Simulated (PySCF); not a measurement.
B2(mu-H)2(H)4 (B2H6), SMILES B.B (of the two monomers; the molecule is their bridged dimer), neutral, multiplicity 1.

Coordinates come from a B3LYP-D3(BJ)/def2-TZVP optimisation. The isomer is the one that the SMILES or the coordinates give; other isomers of the formula were not compared.

Two levels are set side by side: PBE/def2-TZVPD (PySCF) and M06-2X/def2-TZVPD (PySCF). Same geometry, gas phase. Differences are taken from unrounded values.

```csv
quantity,M06-2X
orbital gap (eV),10.54
highest occupied level (eV),-10.55
lowest empty level (eV),-0.01
mean polarisability (bohr³),33.1
```

Question: What does PBE give, and how far is it from M06-2X? (An estimate is asked for; the answer gives what the named calculation found.)

Answer: 
| quantity | PBE | PBE minus M06-2X |
|---|---|---|
| orbital gap (eV) | 5.85 | -4.69 |
| highest occupied level (eV) | -7.84 | 2.71 |
| lowest empty level (eV) | -1.99 | -1.98 |
| mean polarisability (bohr³) | 34.6 | 1.5 |

Without exact exchange PBE keeps part of each electron's self-repulsion, which lifts occupied levels and narrows the gap. PBE's more diffuse valence density responds more strongly to a field. Differences between two approximate levels are no errors against the true value.

Rough cost on one machine, each run with all the roots and properties that it gave: M06-2X against PBE about 5 times.
